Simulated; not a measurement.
Input (wB97M-V/def2-TZVPD):

Input:
```yaml
crystal:
  periodic: [false, false, false]
  atoms:
    - {symbol: Si, position_ang: [-0.39944634, 0.20754497, 0.70030370]}
    - {symbol: F, position_ang: [-1.58505953, -0.57367170, -0.17303181]}
    - {symbol: F, position_ang: [-0.41851597, 1.63403646, -0.16193260]}
    - {symbol: Cl, position_ang: [1.38967225, -0.73228897, -0.39938659]}
basis:
  gaussian:
    orbitals: def2-TZVPD
hamiltonian:
  xc: {name: wB97M-V}
total_charge: -1
output: {forces: true}
```

End of the output:

```
mean field: 0.95 GiB planned
mean field evaluation 1: about -25840.4105 eV, gradient 1.6e1 eV
mean field evaluation 2: about -25840.8882 eV, gradient 1.0e1 eV
mean field evaluation 4: about -25841.0907 eV, gradient 9.7e-1 eV
mean field evaluation 8: about -25841.1247 eV, gradient 9.4e-2 eV
mean field evaluation 16: about -25841.1247 eV, gradient 5.5e-5 eV
mean field -25841.12470847 eV, -949.6438172930 hartree, gradient 3.0e-5 eV, S^2 0.000000; 0 other end points of the search recorded, 0 dependent functions left out
the calculation of the forces begins
reference -25841.12476487 eV, -949.6438193654 hartree; 25, 25 occupied and 144, 144 virtual orbitals, 958 factors
Total energy: -25841.12476487 eV, -949.6438193654 hartree
Atom 0 at    -0.399446     0.207545     0.700304 Å, force     0.029735    -0.014787    -0.184029 eV/Å
Atom 1 at    -1.585060    -0.573672    -0.173032 Å, force     0.126062     0.056187     0.055191 eV/Å
Atom 2 at    -0.418516     1.634036    -0.161933 Å, force     0.024388    -0.136234     0.054224 eV/Å
Atom 3 at     1.389672    -0.732289    -0.399387 Å, force    -0.180185     0.094834     0.074613 eV/Å
Dipole moment:    -0.099943     0.052980    -0.033917 e Å
```
